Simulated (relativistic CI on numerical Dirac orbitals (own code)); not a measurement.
# Radial parameters of Ra21+

Computed by Dirac-Coulomb-Breit CI, KLI orbitals optimised for each configuration, a model potential for QED, unscaled Slater integrals (own radial code, finite nucleus).

Slater integrals F^k, G^k are unscaled and averaged over j, outside the closed core [Kr] 4d10; ζ comes from projecting the Hamiltonian with its Breit term on Σ l·s of the shell.

- 4f14 5s2 5p5: ζ(5p) = 255520 cm⁻¹; <r>(5p) = 0.7526, <r^2>(5p) = 0.6328 (bohr units).
- 4f14 5s2 5p4 5d: F^2(5p,5p) = 140880, ζ(5p) = 256360, F^2(5p,5d) = 130890, G^1(5p,5d) = 162560, G^3(5p,5d) = 103850, ζ(5d) = 26613 cm⁻¹; <r>(5p) = 0.7519, <r^2>(5p) = 0.6318, <r>(5d) = 0.8332, <r^2>(5d) = 0.7786 (bohr units).
- 4f14 5s 5p5 5d: G^1(5s,5p) = 181660, ζ(5p) = 255450, G^2(5s,5d) = 119750, F^2(5p,5d) = 130930, G^1(5p,5d) = 162630, G^3(5p,5d) = 103890, ζ(5d) = 26592 cm⁻¹; <r>(5s) = 0.6914, <r^2>(5s) = 0.5325, <r>(5p) = 0.7516, <r^2>(5p) = 0.6312, <r>(5d) = 0.8328, <r^2>(5d) = 0.778 (bohr units).

In this model ζ of a weakly bound d, f or g electron outside closed shells comes out too small, for d by up to a factor of two or three and at times with the wrong sign; that of an outer p electron is too small as well.

Averages of the first 10 configurations, taken without configuration mixing, which lowers the lowest level and can move excited configurations by several eV; other configurations of the list can lie among them:

```tsv
Configuration	Parity	States	Average energy above the lowest level (eV)
4f14 5s2 5p5	odd	6	16.7
4f14 5s 5p6	even	2	113.7
4f14 5s2 5p4 5d	even	150	127.8
4f14 5s 5p5 5d	odd	120	222.2
4f14 5s2 5p4 5f	odd	210	241.8
4f13 5s2 5p6	odd	14	174.7
4f14 5s 5p5 5f	even	168	336.7
4f14 5s2 5p4 5g	even	270	333.8
4f14 5s2 5p4 6s	even	30	233.7
4f14 5p6 5d	even	10	323.0
```

Run time: the run behind this needed 3.3 s of wall time on one thread of Arm Neoverse N1. The host was shared with other jobs.
